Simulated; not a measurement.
Yb, configuration [Xe] 4f14 6s2.

All-electron calculation, scalar-relativistic Kohn-Sham, r2SCAN, spin-unpolarised, spherical densities, finite nucleus; meta-GGA in the generalised Kohn-Sham scheme; Fermi nuclear charge, rms radius 5.3108 fm. Program: a radial shooting solver on a logarithmic mesh with Libxc functionals.

Energy parts (hartree):
part                       energy
total                 -14059.5974
kinetic                15318.7622
electron-nucleus      -34607.5839
Hartree                 5522.4851
exchange-correlation    -293.2608

Orbitals (lengths in bohr, moments of r in powers of bohr):
orbital,occ.,eigenvalue (hartree),<r^4>,<1/r>
1s,2,-2253.198,7.566e-07,80.62
2s,2,-382.6340,0.0001162,18.81
2p,6,-337.1280,0.00008933,17.26
3s,2,-86.57643,0.004327,6.962
3p,6,-72.79049,0.004604,6.474
3d,10,-55.98637,0.003603,6.122
4s,2,-17.21415,0.1052,2.929
4p,6,-12.66950,0.1399,2.675
4d,10,-6.65876,0.2180,2.364
4f,14,-0.10997,3.373,1.732
5s,2,-2.07856,4.118,1.093
5p,6,-1.04592,9.204,0.9016
6s,2,-0.14734,520.9,0.3123

The highest occupied level is 4f at -2.992 eV. Summed over all electrons, <r^2> = 72.94 bohr^2, which gives a Langevin (diamagnetic) susceptibility term of -57.8 x 10^-6 cm^3/mol. The electron density at the nucleus is 1.085e+06 e/bohr^3 (large components only). The density falls to 0.001 e/bohr^3 at r = 5.09 bohr.

Cost: the run behind this needed 0.36 s (wall time) on one thread (processor not recorded).
